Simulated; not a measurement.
Species: Yb3+. Configuration: [Kr] 4d10 4f14 5s2 5p5 (not the ground configuration).

Calculated with a radial shooting solver on a logarithmic mesh with Libxc functionals: scalar-relativistic Kohn-Sham, BLYP, spin-polarised, spherical densities, finite nucleus; open shells are filled with parallel spins first (spin-orbit coupling, left out, can overturn this in heavy ions); Fermi nuclear charge, rms radius 5.3108 fm.

Energy parts (eV):
part                      energy
total                 -382498.08
kinetic                416742.72
electron-nucleus      -939497.04
Hartree                148224.75
exchange-correlation    -7968.52

Orbitals (lengths in bohr, moments of r in powers of bohr; r(90%) holds 90 % of the orbital's charge):
| orbital | occ. | eigenvalue (eV) | <1/r> | r(90%) |
|---|---|---|---|---|
| 1s up | 1 | -61263.83 | 80.62 | 0.0357 |
| 1s down | 1 | -61263.75 | 80.62 | 0.0357 |
| 2s up | 1 | -10404.64 | 18.80 | 0.129 |
| 2s down | 1 | -10404.60 | 18.80 | 0.129 |
| 2p up | 3 | -9175.496 | 17.26 | 0.121 |
| 2p down | 3 | -9175.432 | 17.26 | 0.121 |
| 3s up | 1 | -2367.247 | 6.945 | 0.318 |
| 3s down | 1 | -2367.215 | 6.945 | 0.318 |
| 3p up | 3 | -1996.611 | 6.466 | 0.323 |
| 3p down | 3 | -1996.571 | 6.466 | 0.323 |
| 3d up | 5 | -1544.864 | 6.124 | 0.305 |
| 3d down | 5 | -1544.820 | 6.124 | 0.305 |
| 4s up | 1 | -488.9031 | 2.934 | 0.701 |
| 4s down | 1 | -488.8313 | 2.934 | 0.701 |
| 4p up | 3 | -367.2848 | 2.677 | 0.755 |
| 4p down | 3 | -367.2067 | 2.677 | 0.755 |
| 4d up | 5 | -207.1255 | 2.364 | 0.844 |
| 4d down | 5 | -207.0158 | 2.365 | 0.843 |
| 5s up | 1 | -84.5741 | 1.107 | 1.72 |
| 5s down | 1 | -83.7312 | 1.109 | 1.72 |
| 5p up | 3 | -56.3971 | 0.9255 | 2.06 |
| 5p down | 2 | -55.5261 | 0.9247 | 2.07 |
| 4f up | 7 | -32.2847 | 1.747 | 1.33 |
| 4f down | 7 | -31.9802 | 1.754 | 1.32 |

The highest occupied level is 4f down at -31.980 eV. Spin moment in Bohr magnetons: 1. Summed over all electrons, <r^2> = 32.20 bohr^2, which gives a Langevin (diamagnetic) susceptibility term of -25.5 x 10^-6 cm^3/mol. The electron density at the nucleus is 1.086e+06 e/bohr^3 (large components only). The density falls to 0.001 e/bohr^3 at r = 3.13 bohr. The spin density at the nucleus is -2.412 e/bohr^3 (1s -0.766, 2s 0.210, 3s 0.440, 4s 0.220, 5s -2.516).

The run behind this took 0.22 s of wall time on one thread (processor not recorded).
